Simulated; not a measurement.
Reactions of CH₅NSeSi (`N=C[SiH2][SeH]`).

Calculated with an electronic-structure code (gas phase, PBE0-D4/def2-TZVP geometries, no zero-point term in ΔE). CBS: MP2 limit from def2 TZ/QZ plus the TZ coupled-cluster correction, frozen cores. This one scheme is used for every species. def2 core potentials past Kr. For Se, Sn outer-core shells are correlated without core-valence functions, which leaves a few kJ/mol of doubt a bond. Scalar relativity is left out up to krypton. One conformer a species, not always the lowest.

```csv
reaction,CCSD/CBS(def2) (eV),CCSD(T)/CBS(def2) (eV)
`N=C[SiH2][SeH]` + CH₃OH → `CO[SiH2][SeH]` + `C=N`,-1.07,-1.05
`N=C[SiH2][SeH]` + `[SiH3]BCl` → `[SiH3]B(Cl)[SeH]` + `N=C[SiH3]`,-0.18,-0.21
`N=C[SiH2][SeH]` + `[F][SnH]([F])[F]` → `[F][Sn]([F])([F])[SeH]` + `N=C[SiH3]`,-0.11,-0.11
`N=C[SiH2][SeH]` + `OPO` → `OP(O)[SeH]` + `N=C[SiH3]`,0.44,0.41
`N=C[SiH2][SeH]` + `FCS` → `FC(S)[SeH]` + `N=C[SiH3]`,1.27,1.24
`N=C[SiH2][SeH]` + `[AlH2][NH][SiH3]` → `[SiH3][NH][AlH][SeH]` + `N=C[SiH3]`,-0.63,-0.62
`N=C[SiH2][SeH]` + `CC(F)F` → `CC(F)(F)[SeH]` + `N=C[SiH3]`,1.29,1.26
`N=C[SiH2][SeH]` + PH₃ → `P[SiH2][SeH]` + `C=N`,-0.32,-0.32
`N=C[SiH2][SeH]` + `C[SeH]` → `C[Se]C=N` + `[SiH3][SeH]`,0.14,0.11
`N=C[SiH2][SeH]` + `[OH][AlH2]` → `N=C[O][AlH2]` + `[SiH3][SeH]`,0.17,0.18
```

Largest T1 diagnostic: 0.015, for `[F][SnH]([F])[F]`.

Wall times of runs on species here (4 to 10 atoms): PBE0-D4/def2-TZVP relaxation (24 runs), 2.5 s to 1.9 min each; PBE0-D4/def2-TZVP vibrational analysis (21 runs), 8.5 s to 4.3 min each. They ran on 2 to 4 threads of various AMD EPYC, Arm Neoverse and Intel Xeon processors (where recorded). Some hosts were shared, and the program was a development build.
